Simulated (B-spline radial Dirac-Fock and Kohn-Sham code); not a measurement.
Elastic scattering of 848 eV electrons by the free berkelium atom

The computed values come from a radial B-spline solver: relativistic (Dirac) partial waves in the static field of the Dirac-Fock atom with Furness-McCarthy exchange, without polarisation or absorption potentials.

The run's input, task.json:

```json
{"items": [{
  "Z": 97,
  "q": 0,
  "cfg": [[1, 0, 2], [2, 0, 2], [2, 1, 6], [3, 0, 2], [3, 1, 6], [3, 2, 10], [4, 0, 2], [4, 1, 6], [4, 2, 10], [4, 3, 14], [5, 0, 2], [5, 1, 6], [5, 2, 10], [5, 3, 9], [6, 0, 2], [6, 1, 6], [7, 0, 2]],
  "A": 247,
  "rrms": 5.8153,
  "do": "elastic",
  "energies": [[848.0, 0]],
  "theta": [5, 10, 15, 20, 25, 30, 35, 40, 45, 50, 55, 60, 65, 70, 75, 80, 85, 90, 95, 100, 105, 110, 115, 120, 125, 130, 135, 140, 145, 150, 155, 160, 165, 170, 175]
}]}
```

Command: `python xray2_run.py task.json out`

| θ (°) | dσ/dΩ (a₀²/sr) | Sherman function |
| --- | --- | --- |
| 5 | 102 | 0.001 |
| 10 | 23.7 | 0.003 |
| 15 | 7.69 | 0.003 |
| 20 | 3.35 | -0.008 |
| 25 | 1.77 | -0.032 |
| 30 | 0.979 | -0.053 |
| 35 | 0.629 | -0.033 |
| 40 | 0.552 | 0.036 |
| 45 | 0.568 | 0.095 |
| 50 | 0.540 | 0.128 |
| 55 | 0.419 | 0.148 |
| 60 | 0.242 | 0.159 |
| 65 | 0.0885 | 0.096 |
| 70 | 0.0292 | -0.569 |
| 75 | 0.0833 | -0.351 |
| 80 | 0.211 | -0.128 |
| 85 | 0.337 | -0.040 |
| 90 | 0.392 | 0.011 |
| 95 | 0.346 | 0.052 |
| 100 | 0.224 | 0.098 |
| 105 | 0.0913 | 0.157 |
| 110 | 0.0181 | -0.136 |
| 115 | 0.0432 | -0.537 |
| 120 | 0.155 | -0.269 |
| 125 | 0.295 | -0.179 |
| 130 | 0.392 | -0.140 |
| 135 | 0.391 | -0.122 |
| 140 | 0.289 | -0.119 |
| 145 | 0.138 | -0.141 |
| 150 | 0.0211 | -0.289 |
| 155 | 0.0187 | 0.179 |
| 160 | 0.168 | 0.049 |
| 165 | 0.442 | 0.021 |
| 170 | 0.759 | 0.010 |
| 175 | 1.01 | 0.004 |

The total elastic cross section is 14.0 a₀², the first transport cross section 3.12 a₀² and the second, weighted with (3/2) sin²θ, 3.53 a₀². The mean deflection is ⟨1 − cos θ⟩ = 0.223, and 10 % of the collisions scatter beyond 90°.

On this grid of angles the cross section has minima near 40°, 70°, 110°, 155°, from interference among the few low partial waves with large phase shifts.

Phase shifts modulo π (rad) for κ = −1 to −5: -0.134, 0.656, -1.560, -0.721, 0.271.
